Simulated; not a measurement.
Consider the formal exchange of groups at a B–O bond: `CC(=O)OBF` + `CC[SiH3]` → `CC([SiH3])BF` + `CC(=O)O`.

Isolated molecules relaxed with PBE0-D4/def2-TZVP; ΔE leaves out vibrations. CBS: MP2 limit from def2 TZ/QZ plus the TZ coupled-cluster correction, frozen cores. DFT in def2-TZVPP. B3LYP here is the variant with VWN-RPA as its local correlation; programs differ in this. HSE06 is defined as in plane-wave codes. One conformer a species, not always the lowest.

(1) Is it downhill or uphill in electronic energy at CCSD(T)/CBS, and by how much? (An estimate is asked.)

(2) What do these levels give: PBE0-D4, HSE06-D4, PBE, B3LYP, BHLYP, RPA@PBE/def2-TZVPP, MP2/def2-SVP, CCSD/def2-SVP, MP2/def2-TZVPP, CCSD(T)/def2-TZVPP, HF/def2-QZVPP, CCSD/CBS(def2)? (An estimate is asked.)

Largest T1 diagnostic among the species: 0.015.

Answers

(1) The program gave: Uphill: ΔE = +22.8 kcal/mol.

(2) Computed: PBE0-D4 21.4, HSE06-D4 21.4, PBE 21.0, B3LYP 24.4, BHLYP 25.4, RPA@PBE/def2-TZVPP 22.9, MP2/def2-SVP 25.2, CCSD/def2-SVP 25.7, MP2/def2-TZVPP 22.7, CCSD(T)/def2-TZVPP 23.2, HF/def2-QZVPP 27.8, CCSD/CBS(def2) 23.3 kcal/mol.

The D4 term adds −0.8 kcal/mol with B3LYP and −0.4 kcal/mol with PBE0; it sums over pairs of atoms, weighted by their polarisabilities, and B3LYP, whose exchange is more repulsive, gets the larger term. At CCSD(T), def2-SVP lies +2.7 kcal/mol from the extrapolated value and def2-TZVPP +0.4 kcal/mol.

Wall-clock times of runs on species here (8 to 13 atoms): PBE0-D4/def2-TZVPP single point (4 runs), 1.1 to 3.2 s each; CCSD(T)/def2-SVP single point (4 runs), 1.3 to 5.5 s each; PBE0-D4/def2-TZVP relaxation (4 runs), 15 to 30 s each; PBE0-D4/def2-TZVP vibrational analysis (4 runs), 43 s to 2.5 min each. They ran on 2 to 4 threads of Arm Neoverse V2 or Intel Xeon 6975P-C (where recorded). Some hosts were shared, and the program was a development build.
